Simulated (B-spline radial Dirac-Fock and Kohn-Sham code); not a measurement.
Diagram lines of Ra⁶²⁺

System: radium as Ra⁶²⁺, configuration [Ar] 3d8.

Input of the calculation (task.json; shells as n, l, electrons):

```json
{"items": [{
  "Z": 88,
  "q": 62,
  "cfg": [[1, 0, 2], [2, 0, 2], [2, 1, 6], [3, 0, 2], [3, 1, 6], [3, 2, 8]],
  "A": 226,
  "rrms": 5.7211,
  "do": ["binding"]
}]}
```

Run with: `python xray_run.py task.json out`

Model: relaxed Dirac-Fock hole states (ΔSCF) with Breit and QED corrections and a finite nucleus. Program: a radial B-spline solver. A line energy is the difference of two single-hole energies; the list is a selection of electric-dipole transitions between resolved j subshells. The model has no electron correlation.

```tsv
line	energy (keV)	wavelength (Å)
K-M3	100.591	0.12326
K-M2	99.837	0.12419
K-L3	88.582	0.13996
K-L2	85.517	0.14498
L1-M3	15.800	0.78471
L1-M2	15.046	0.82404
L2-M1	14.006	0.88521
L3-M1	10.941	1.1332
```
